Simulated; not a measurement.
Reactions of C$_{2}$H$_{5}$ClFGaO, SMILES `CC[O][Ga]([F])[Cl]`.

Program: an electronic-structure code. Geometries: PBE0-D4/def2-TZVP. ΔE: electronic, gas phase. CBS: MP2 limit from def2 TZ/QZ plus the TZ coupled-cluster correction, frozen cores. This one scheme is used for every species, atoms too. Open shells (•) are unrestricted, without spin–orbit coupling. Spin–orbit coupling would lower the free atoms: a little for C, Cl, F, O; clearly for Ga. Bonds to Ga, Ge are less sure, by a few kJ/mol each and by 10 to 20 or more in all where they break to atoms, as the def2 sets lack core-valence functions. Scalar relativity is left out up to krypton. One conformer a species, not always the lowest.

(1) Order these by ΔE at CCSD(T)/CBS, lowest first. (Estimate.)
A. `CC[O][Ga]([F])[Cl]` → `[F][Ga][Cl]`• + `CC[O]`•
B. `CC[O][Ga]([F])[Cl]` + `C[B](Cl)[GeH3]` → `[F][Ga]([Cl])[GeH3]` + `CCOB(C)Cl`
C. `CC[O][Ga]([F])[Cl]` → `[OH][Ga]([F])[Cl]` + ethylene
D. `CC[O][Ga]([F])[Cl]` + silanol → `CCO[SiH3]` + `[OH][Ga]([F])[Cl]`
E. `CC[O][Ga]([F])[Cl]` + HCl → `[F][Ga]([Cl])[Cl]` + ethanol
F. `CC[O][Ga]([F])[Cl]` → 2 C• + Cl• + F• + Ga• + 5 H• + O•
G. `CC[O][Ga]([F])[Cl]` → `[F][GaH][Cl]` + acetaldehyde
H. `CC[O][Ga]([F])[Cl]` + `[CH3][Al]=[O]` → `CC[O][Ga]([CH3])[F]` + `[O]=[Al][Cl]`

Largest T1 diagnostic: 0.024, for `[CH3][Al]=[O]`.

## Answers

(1) B (-157.8 kJ/mol), E (-50.8 kJ/mol), H (-37.4 kJ/mol), D (-2.9 kJ/mol), C (+61.8 kJ/mol), G (+130.9 kJ/mol), A (+405.5 kJ/mol), F (+4104.2 kJ/mol).

Wall times of runs on species here (2 to 14 atoms): PBE0-D4/def2-TZVP relaxation (18 runs), 0.65 s to 1.7 min each on 2 to 4 threads, plus one NVIDIA H100 GPU for 3 of the runs; PBE0-D4/def2-TZVP vibrational analysis (16 runs), 1.5 s to 2.8 min each on 2 to 4 threads, plus one NVIDIA H100 GPU for one of the runs. They ran on various AMD EPYC and Arm Neoverse processors (where recorded). Some hosts and some GPUs were shared, and the program was a development build.
